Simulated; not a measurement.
Results of a calculation; reference values are marked as such.
Ionisation ladder of selenium, from Se22+ to Se33+. Each ion is in the ground configuration listed by NIST, and IE = E(next ion) - E(this ion), with E = 0 for the bare nucleus. Level of theory: Dirac Kohn-Sham, PBE, spin-unpolarised, spherical densities, point nucleus; open shells are shared between the two j in proportion to 2j + 1 (a radial shooting solver on a logarithmic mesh with Libxc functionals).

species	configuration	IE, Delta-SCF (eV)	<r> HOMO (bohr)	IE, NIST (eV)	kind	error (eV)
Se22+	[Ne] 3s2	991.48	0.479	990	semi-emp.	+1.9
Se23+	[Ne] 3s1	1037.7	0.475	1036.4	semi-emp.	+1.3
Se24+	[Ne]	2557.2	0.168	2541	semi-emp.	+16.5
Se25+	[He] 2s2 2p5	2695.4	0.166	2674	semi-emp.	+21.4
Se26+	[He] 2s2 2p4	2836.0	0.164	2820	semi-emp.	+16.0
Se27+	[He] 2s2 2p3	2978.6	0.162	2964	semi-emp.	+14.6
Se28+	[He] 2s2 2p2	3123.0	0.159	3146	semi-emp.	-23.0
Se29+	[He] 2s2 2p1	3268.7	0.157	3302	semi-emp.	-33.1
Se30+	[He] 2s2	3515.0	0.181	3507	semi-emp.	+8.0
Se31+	[He] 2s1	3633.6	0.179	3636.5	theory	-2.9
Se32+	[He]	15434.0	0.0437	15367.5	theory	+66.5
Se33+	1s1	15923.8	0.0433	15968.1	theory	-44.3

Reference values: NIST Atomic Spectra Database (exp. = measured, semi-emp. = semi-empirical, theory = theoretical value adopted there). Errors are taken from the NIST values before rounding. The ionisation energy per charge of the ion left behind rises most, in proportion, at Se32+ ([He]), from 113.55 to 467.70 eV. Against the entries that are not theoretical the mean signed error is +0.1 % and the largest -1.0 %. Spin polarisation and multiplet splitting are left out, so open shells lie too high by an amount that depends on their filling. Sharing an open shell by 2j + 1 raises it above the true ground level by a part of the spin-orbit splitting, which enters the differences from NIST.

Beside tabulated values, note that spin-unpolarised runs miss the spin-polarisation part of the exchange energy of open shells.

Run times: 12 timed runs behind this needed 0.01 to 0.06 s of wall time each (median 0.04 s), on one thread (processor not recorded).
